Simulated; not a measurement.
Reaction (ligand exchange at a B–C bond): `CB(C)CCl` + NH₃ → `CB(N)CCl` + CH₄

Program: an electronic-structure code. Geometries: PBE0-D4/def2-TZVP. ΔE: electronic, gas phase. CBS: MP2 limit from def2 TZ/QZ plus the TZ coupled-cluster correction, frozen cores. This one scheme is used for every species. Functionals use def2-TZVPP. B3LYP here is the variant with VWN-RPA as its local correlation; programs differ in this. Each species was taken in one conformer, which may not be the lowest.

(1) Is it downhill or uphill in electronic energy at CCSD(T)/CBS, and by how much? (Best estimate.)

(2) What do these levels give: B3LYP-D4, ωB97M-V, MP2/def2-TZVPP, SCS-MP2/def2-TZVPP, SCS-MP2/def2-QZVPP, CCSD/CBS(def2)? (An estimate is asked.)

Largest T1 diagnostic among the species: 0.011.

Results:

(1) The calculation gave: Downhill: ΔE = -1.35 eV.

(2) The calculation gave: B3LYP-D4 -1.42, ωB97M-V -1.38, MP2/def2-TZVPP -1.37, SCS-MP2/def2-TZVPP -1.39, SCS-MP2/def2-QZVPP -1.38, CCSD/CBS(def2) -1.36 eV.

In def2-TZVPP, CCSD(T) changes the Hartree–Fock value by +0.06 eV (the triples alone add +0.00 eV) and MP2 changes it by +0.06 eV.

Wall-clock times of runs on species here (4 to 13 atoms): B97M-V/def2-TZVPP single point (2 runs), 1 to 1.2 s each on 2 threads; CCSD(T)/def2-TZVPP single point (4 runs), 0.55 s to 2.2 min each on 2 to 4 threads. They ran on various AMD EPYC and Intel Xeon processors (where recorded). Some hosts were shared with other jobs. The program was a development build.
